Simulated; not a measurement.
C₅H₄Cl₄Ti⁺, that is Ti(C5H4Cl)Cl3 with one electron fewer. The state is a doublet with charge 1. Geometry r2SCAN-D4/def2-SVP, that of the neutral singlet.

Cartesian coordinates in Å:
```
Ti -1.011 0.722 -0.083
C 1.301 0.389 0.366
Cl 2.264 1.725 0.844
C 1.065 -0.018 -0.975
C 0.177 -1.121 -0.924
C -0.125 -1.391 0.440
C 0.571 -0.457 1.245
H 1.464 0.468 -1.863
H -0.245 -1.639 -1.786
H -0.817 -2.152 0.801
H 0.531 -0.360 2.329
Cl -1.467 1.774 1.807
Cl -2.906 -0.282 -0.626
Cl -0.803 2.341 -1.574
```

B3LYP takes the VWN-RPA correlation.

Question: Estimate the α-spin orbital energies around the gap (eV) with PBE-D4/def2-TZVP, B3LYP-D4/def2-TZVP, PBE0-D4/def2-TZVP.

Answer: 
```
orbital  PBE-D4/def2-TZVP  B3LYP-D4/def2-TZVP  PBE0-D4/def2-TZVP
 HOMO−5            -12.91              -13.96             -14.26
 HOMO−4            -12.89              -13.92             -14.24
 HOMO−3            -12.45              -13.48             -13.78
 HOMO−2            -11.91              -12.86             -13.12
 HOMO−1            -11.71              -12.69             -12.98
   HOMO            -11.50              -12.41             -12.67
   LUMO             -8.54               -7.91              -7.71
 LUMO+1             -8.53               -7.90              -7.70
 LUMO+2             -8.36               -7.69              -7.46
 LUMO+3             -7.25               -6.73              -6.51
 LUMO+4             -7.11               -6.58              -6.35
 LUMO+5             -5.68               -5.00              -4.81
 β HOMO            -11.39              -12.27             -12.51
 β LUMO            -11.28              -10.98             -10.89
```

Wall time of the runs with 14 atoms in the input: PBE-D4/def2-TZVP single point, 36 s; B3LYP-D4/def2-TZVP single point, 72 s; PBE0-D4/def2-TZVP single point, 1.7 min. They ran on 4 threads of Intel Xeon at 2.5 GHz. Launch command: `dft run in.yaml --threads 4 --pin off --events-out ev --progress --plain --max-ram 6963MiB`. Each time covers all that its run computed. The hosts were shared, so the times are rough. The program was a development build.
